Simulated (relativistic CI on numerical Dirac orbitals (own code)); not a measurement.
**Md4+: 5d photoemission**

Computed with this model: Dirac-Coulomb-Breit CI, orbitals from a KLI potential per configuration, a model potential for QED, valence Slater integrals scaled by 0.8, multiplet model of photoemission in the sudden approximation; configurations [Rn] 5f11 → [Xe] 4f14 5d9 5f11 6s2 6p6; 80 K; Lorentzian 0.8 eV and Gaussian 0.6 eV FWHM. Energies are those of the free ion, without screening or charge transfer. The energies are binding energies and can lie tens of eV above those of solids. S is read from ⟨S²⟩ = S(S + 1).

Field parameters in Wybourne normalisation; cubic f-shell fields have B⁴₄ = √(5/14) B⁴₀ and B⁶₄ = −√(7/2) B⁶₀. The field is a parameter set, without covalency.

free ion: ground-state S = 1.41, centroid 206.97 eV. Peaks (eV, height): 194.3 (97), 195.4 (100), 197.6 (41), 199.8 (22), 202.0 (50), 206.2 (48), 208.6 (34), 210.5 (15), 211.3 (15), 218.5 (76), 221.9 (49), 224.3 (57).

Oh, B40 = -6770, B60 = 770 cm⁻¹: ground-state S = 1.41, centroid 206.97 eV. Peaks (eV, height): 194.3 (100), 195.5 (98), 197.7 (40), 199.9 (22), 202.1 (49), 206.3 (48), 208.6 (34), 211.3 (15), 218.5 (76), 221.9 (51), 224.4 (56).

Strongest unbroadened transitions for Oh, B40 = -6770, B60 = 770 cm⁻¹:

| Energy (eV) | Relative strength |
| --- | --- |
| 194.21 | 11.4 |
| 194.23 | 100.0 |
| 194.28 | 17.1 |
| 195.42 | 63.9 |
| 195.46 | 29.7 |
| 195.78 | 17.1 |
| 199.88 | 11.9 |
| 202.02 | 11.7 |
| 202.03 | 16.7 |
| 202.07 | 15.3 |
| 218.24 | 21.3 |
| 218.25 | 28.4 |
| 218.86 | 34.0 |
| 219.10 | 10.5 |
| 221.86 | 10.7 |
| 221.91 | 15.2 |
| 221.92 | 18.7 |
| 224.38 | 64.0 |
